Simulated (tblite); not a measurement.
Species: C₅H₈F₃OSi (charge -1).
Cartesian coordinates in Å at the GFN2-xTB level; atoms count from 1:
```
atom  x, y, z in Å
C1     2.297    1.202   -0.763
C2     1.886    0.018   -0.306
C3     2.865   -1.101   -0.016
O4     0.643   -0.308   -0.057
Si5   -0.722    0.688   -0.457
C6    -1.989   -0.505    0.415
C7    -3.293    0.142    0.259
F8    -4.354   -0.556    0.827
F9    -3.397    1.361    0.827
F10   -3.690    0.307   -1.020
H11    3.338    1.398   -0.957
H12    1.585    1.974   -0.983
H13    3.887   -0.784   -0.208
H14    2.775   -1.413    1.025
H15    2.631   -1.962   -0.643
H16   -0.606    1.691    0.652
H17   -1.824   -0.676    1.483
H18   -2.039   -1.469   -0.089
```

Computed values, GFN2-xTB/tblite, gas phase, harmonic and unscaled. This tight-binding method is rough: wavenumbers can miss measured ones by several per cent, in bad cases by 10 to 20. Modes of hydrogen on silicon can be 10 to 20 % off. One conformer, not necessarily the lowest.

Harmonic wavenumbers (cm⁻¹): 28.7, 55.0, 68.2, 90.4, 98.5, 111.2, 146.8, 197.0, 306.9, 331.4, 353.9, 468.5, 473.9, 477.0, 491.4, 566.9, 606.6, 643.2, 688.7, 691.8, 737.5, 748.7, 802.5, 823.5, 894.2, 905.6, 954.0, 999.4, 1024.7, 1041.5, 1152.5, 1172.4, 1230.7, 1303.8, 1379.9, 1408.2, 1472.0, 1481.9, 1495.7, 1706.7, 1888.2, 2920.9, 2981.3, 2993.1, 2997.0, 3021.8, 3090.5, 3163.4.

A = 3144, B = 448.4, C = 425.0 MHz; mass 169.030 u (most abundant isotopes); point group C1, symmetry number 1.

Task: Zero-point energy?

Result: Half the sum of the wavenumbers: 26344 cm⁻¹ = 75.32 kcal/mol.

Task: Entropy at 200 K, 1 bar (ideal gas, RRHO, classical rotation)?

Result: Translation 39.33, rotation 29.47, vibration 27.99: S = 96.8 cal/(mol K).

Task: And Cp and H(200 K) − H(0)?

Result: Cp = 33.90 cal/(mol K), of which vibrations give 25.95 (their classical limit is 48 R = 95.4); H(200 K) − H(0) = 4.42 kcal/mol without the zero-point energy, 2.83 from vibrations.

Task: Blend soft modes into free rotors: weight 1/[1 + (100 cm⁻¹/ν̃)⁴] for the oscillator and the rest for a rotor with moment μB/(μ + B), μ = h/(8π²ν), B = 10⁻⁴⁴ kg m². What vibrational entropy results?

Result: 25.06 cal/(mol K) in place of 27.99, which changes −T·S at 200 K by +0.59 kcal/mol.

Task: Which modes carry the vibrational entropy at 200 K?

Result: 28.7 cm⁻¹: 5.13; 55.0 cm⁻¹: 3.84; 68.2 cm⁻¹: 3.42; 90.4 cm⁻¹: 2.88; 98.5 cm⁻¹: 2.71; 111.2 cm⁻¹: 2.48 cal/(mol K); the other 42 give 7.53 together.

Task: How do the functions run with temperature in this model?

Result: 
```csv
T (K),S (cal/(mol K)),Cp (cal/(mol K)),H − H(0) (kcal/mol),G − H(0) (kcal/mol),ln q(vib)
50,64.0,16.8,0.59,-2.61,1.16
100,77.6,22.8,1.59,-6.17,3.20
298.15,112.4,44.8,8.29,-25.22,10.35
373.15,123.3,52.2,11.94,-34.06,12.82
500,140.0,62.1,19.21,-50.78,16.82
750,167.8,75.0,36.49,-89.38,24.06
1000,190.6,82.9,56.30,-134.27,30.51
```

q(vib) and H(0) count from the zero-point level.

Hindered rotation and anharmonicity are outside this model. Other conformers, if any are populated, would add a mixing term that is left out. The structure is chiral; the term R ln 2 for an equal mix with its mirror image is left out.

Time and hardware: the GFN2-xTB harmonic vibrations run behind this (18 atoms in its input) took 0.95 s of wall time on one thread of AMD EPYC 7R43, with a peak memory of 0.18 GiB. The host was shared with other jobs, which can slow a run.
